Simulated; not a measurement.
A geometry optimisation was started from the structure below. C2H8Ge2 (intended: SMILES [CH2]1[GeH2][CH2][GeH2]1), every atom displaced at random, sigma 0.45 A.

```xyz
12

C      0.7107     1.0719     0.9429
Ge     1.1193    -0.5636    -1.2496
C     -0.1238     0.1546    -1.6138
Ge     0.0024    -0.2442     0.8718
H     -0.5630     1.3098     1.5642
H      0.1537    -0.7070     1.9523
H      1.4825     0.5799    -0.5388
H      1.2403    -2.3173    -0.8135
H     -0.3606     0.7958    -1.0710
H     -0.1888    -0.7818    -1.7658
H     -1.9928     1.9818     1.0979
H     -1.4799    -1.2800     0.6236
```
Charge 0, spin multiplicity 1.

Method: PBE0/def2-TZVP, restricted.

After 38 energy evaluations the energy has fallen by 638.4 kcal/mol and it rearranges, SMILES [CH2]=[GeH][CH2][GeH3]. Against the start: No longer counted as bonds: Ge2–Ge4 (2.42 → 3.27 Å), Ge2–H10 (1.42 → 2.53 Å), Ge4–H5 (1.79 → 2.51 Å), Ge4–H6 (1.19 → 3.59 Å). Newly counted as bonds: C1–H5 (1.44 → 1.08 Å), C1–H11 (2.86 → 1.08 Å), Ge2–H6 (3.35 → 1.54 Å), C3–Ge4 (2.52 → 1.94 Å), Ge4–H12 (1.83 → 1.53 Å). The end point (C1): minimum.

Final geometry:
Distances (Å): C1–Ge4 1.771, C1–H5 1.082, C1–H11 1.083, Ge2–C3 1.964, Ge2–H6 1.539, Ge2–H7 1.537, Ge2–H8 1.540, C3–Ge4 1.939, C3–H9 1.092, C3–H10 1.092, Ge4–H12 1.531; angles (°): Ge4–C1–H5 121.1, Ge4–C1–H11 121.8, H5–C1–H11 117.1, C3–Ge2–H6 109.7, C3–Ge2–H7 109.6, C3–Ge2–H8 110.0, H6–Ge2–H7 109.1, H6–Ge2–H8 108.9, H7–Ge2–H8 109.5, Ge2–C3–Ge4 113.7, Ge2–C3–H9 108.8, Ge2–C3–H10 108.4, Ge4–C3–H9 108.6, Ge4–C3–H10 109.0, H9–C3–H10 108.2, C1–Ge4–C3 124.3, C1–Ge4–H12 121.7, C3–Ge4–H12 113.9.

Another start of this set ends 30.5 kcal/mol lower at this level (bonds 4 C–Ge, 4 C–H, 1 Ge–Ge, 4 Ge–H; D2h). Bonds are judged by distance (1.2 times the sum of covalent radii, 1.32 for bridging hydrogen, 1.5 where pieces are held stiffly; atoms across a flat four-ring of two O, N, S or halogen bridges, and doubly bridged s-block atoms, are not joined).
